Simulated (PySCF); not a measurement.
Run record: geometry optimisation, Mo(eta6-pyridine)(CO)3 (`[O+]#[C-]->[Mo]12345(<-[C-]#[O+])(<-[C-]#[O+])<-[cH]6[cH]->1[cH]->2[n]->3[cH]->4[cH]->56`).

Method: PBE0-D3(BJ)/def2-SVP geometry optimisation, gas phase, def2 core potentials past Kr (PySCF 2.14.0). Start geometry: GFN2-xTB. The input is one job of a driver script: a line of settings, then coordinates in Å.

Input:
```
{"job": {"xc": "PBE0", "basis": "def2-SVP", "d3": "d3bj", "grid": 1, "maxiter": 30, "shake": 0.03, "kind": "geom"}, "charge": 0, "multiplicity": 1}
Mo    -0.006720    -0.013490    -0.636400
N     -1.455580     0.675070     1.096120
C     -1.401700    -0.651690     1.069920
C     -0.021420    -1.340970     1.232160
C      1.049580    -0.616410     1.274730
C      0.964790     0.829100     1.314760
C     -0.262880     1.390860     1.181900
H     -2.243570    -1.164770     1.085810
H     -0.118060    -2.410030     1.416660
H      2.005850    -1.094440     1.501350
H      1.828890     1.414060     1.532790
H     -0.404370     2.478680     1.279830
C      1.351920    -0.355030    -1.802380
O      2.305320    -0.649140    -2.377010
C     -0.339880     1.492300    -1.888310
O     -0.498590     2.458170    -2.559350
C     -1.075600    -0.899880    -1.966030
O     -1.734300    -1.525470    -2.678810
```

Output:
```
step   0  E = -655.42132020  max force = 0.159408
step   1  E = -655.47813892  max force = 0.041308
step   2  E = -655.48345739  max force = 0.008169
step   3  E = -655.48503127  max force = 0.004703
step   4  E = -655.48550736  max force = 0.003717
step   5  E = -655.48571059  max force = 0.001789
step   6  E = -655.48579207  max force = 0.001373
step   7  E = -655.48587360  max force = 0.001654
step   8  E = -655.48591643  max force = 0.001301
step   9  E = -655.48594182  max force = 0.001480
step  10  E = -655.48596274  max force = 0.001296
step  11  E = -655.48600077  max force = 0.001987
step  12  E = -655.48605596  max force = 0.001788
step  13  E = -655.48609927  max force = 0.001623
step  14  E = -655.48612017  max force = 0.001173
step  15  E = -655.48613954  max force = 0.000681
step  16  E = -655.48615971  max force = 0.000906
step  17  E = -655.48618429  max force = 0.001620
step  18  E = -655.48621251  max force = 0.001713
step  19  E = -655.48623955  max force = 0.001013
step  20  E = -655.48625627  max force = 0.000329
step  21  E = -655.48626397  max force = 0.000280
optimisation converged
```

Energies in Eh; «max force» is the largest Cartesian gradient component in Eh/bohr.

Problem. Give the first gradient maximum in eV/Å.

Solution. With 1 Eh/bohr = 51.422 eV/Å, 8.197 eV/Å.

In short: final energy -655.48626 Eh after 21 steps; dipole 4.92 D.

Hardware: one thread, Arm Neoverse V2 (aarch64), shared host with 96 logical CPUs at a one-minute load of 36. Cost: 13 min wall, 1.2 GiB resident at most.
Labels such as C1 count atoms from 1, the log's own numbers from 0.
